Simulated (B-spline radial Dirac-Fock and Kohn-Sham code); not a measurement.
Level of theory: Dirac-Fock (average of configuration) total-energy differences with a finite nucleus, the Breit interaction including its frequency dependence, and self-energy and vacuum-polarisation corrections; an atomic code on a B-spline grid. No correlation.

Question: Identify the element and charge state from the binding energies below (tabulated ground configuration; the least bound level is included).

| level | binding energy (eV) |
| --- | --- |
| K | 165130.2 |
| L2 | 35256.2 |
| L3 | 27765.1 |
| M5 | 9338.3 |
| N1 | 6027.8 |
| N2 | 5811.1 |
| N4,5 | 4825.4 |

Answer: Db⁶⁸⁺: Z = 105 with 37 electrons, [Kr] 4d1. The hydrogen-like estimate √(E/Ry) = 110.2 for the K level lies 5.2 above Z (screening lowers it, relativity raises it); the outermost level, at 4825.4 eV, fixes the charge.

Question: An atom or ion in its tabulated ground configuration has these computed binding energies (the last is its least bound level). Which is it?

```
level  binding energy (eV)
   2s               5329.7
2p1/2               4988.1
2p3/2               4693.2
3d3/2                764.3
   4s                322.6
4p1/2                270.9
   4d                174.0
```

Answer: I⁸⁺: Z = 53 with 45 electrons, [Kr] 4d9.

Question: Identify the element and charge state from the binding energies below (tabulated ground configuration; the least bound level is included).

```tsv
level	binding energy (eV)
1s	137657.6
2s	33313.9
2p1/2	32578.1
2p3/2	27738.1
```

Answer: Cm⁸⁶⁺: Z = 96 with 10 electrons, [He] 2s2 2p6. The hydrogen-like estimate √(E/Ry) = 100.6 for the K level lies 4.6 above Z (screening lowers it, relativity raises it); the outermost level, at 27738.1 eV, fixes the charge.
